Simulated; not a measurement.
Q: Species: Md I. Configuration: [Rn] 5f12 6d2 7p1 (not the ground configuration). Method: scalar-relativistic Kohn-Sham, LDA (Slater exchange, Perdew-Wang correlation), spin-polarised, spherical densities, finite nucleus; open shells are filled with parallel spins first (spin-orbit coupling, left out, can overturn this in heavy ions); Fermi nuclear charge, rms radius 5.89 fm (estimated from 0.836 A^(1/3) + 0.57 fm); computed with a radial shooting solver on a logarithmic mesh with Libxc functionals. Some entries of the table are withheld. Estimate them.

orbital  occ.  eigenvalue (eV)  <1/r> (bohr^-1)
1s up       1        -146111.3            146.6
1s down     1        -146111.3            146.6
2s up       1        -28357.01            34.63
2s down     1        -28356.97            34.63
2p up       3        -22699.16            27.26
2p down     3        -22699.12            27.26
3s up       1        -7370.007            12.63
3s down     1        -7369.703            12.63
3p up       3        -5832.164            10.60
3p down     3        -5831.844            10.60
3d up       5        -4683.583            9.711
3d down     5        -4683.313            9.712
4s up       1        -1977.777            5.541
4s down     1        -1977.541            5.541
4p up       3        -1477.336            4.737
4p down     3        -1477.115            4.737
4d up       5        -1040.017            4.271
4d down     5        -1039.773            4.271
4f up       7        -600.2973            3.933
4f down     7        -599.9696            3.933
5s up       1        -461.2742            2.577
5s down     1        -460.3465            2.579
5p up       3        -299.6020            2.181
5p down     3        -298.4859            2.183
5d up       5        -148.7925            1.834
5d down     5        -147.5502            1.836
6s up       1         -67.7056            1.094
6s down     1         -66.4547            1.093
6p up       3         -30.2806           0.8323
6p down     3         -29.0556           0.8329
5f up       7         -11.8865            1.276
5f down     5         -10.5764            1.277
6d up       2          -2.9988           0.4315
7p up       1          -2.1287              (1)
6d down     0          -1.6787           0.4211
7p down     0          -1.1653              (2)

A: 
(1) 7p up <1/r> (bohr^-1): 0.2325
(2) 7p down <1/r> (bohr^-1): 0.2035

Cost: the calculation behind this took 0.32 s of wall time on one thread (processor not recorded).
